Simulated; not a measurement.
Coulomb parameter of the 5f shell of the protactinium ion Pa2+ in the model configuration [Rn] 5f0.5 6d1 7s1.5, as a second difference U = [E(n + 0.5) + E(n - 0.5) - 2 E(n)] / (0.5)^2 with all orbitals relaxed. "Bare": the charge of the atom changes with n. "Screened": the 7s shell takes up the change at fixed total charge, which measures U(5f,5f) + U(7s,7s) - 2 U(5f,7s). All-electron calculation, Dirac Kohn-Sham, PBE, spin-unpolarised, spherical densities, finite nucleus; open shells are shared between the two j in proportion to 2j + 1; Fermi nuclear charge, rms radius 5.6995 fm. Program: a radial shooting solver on a logarithmic mesh with Libxc functionals. Estimate both.

Answer. U(bare) = 12.832 eV, U(screened by 7s) = 3.723 eV, against the Slater integral F0(5f,5f) = 17.475 eV with frozen orbitals.

Timing: 5 timed runs behind this needed 0.14 to 0.16 s of wall time each (median 0.15 s), on one thread (processor not recorded).
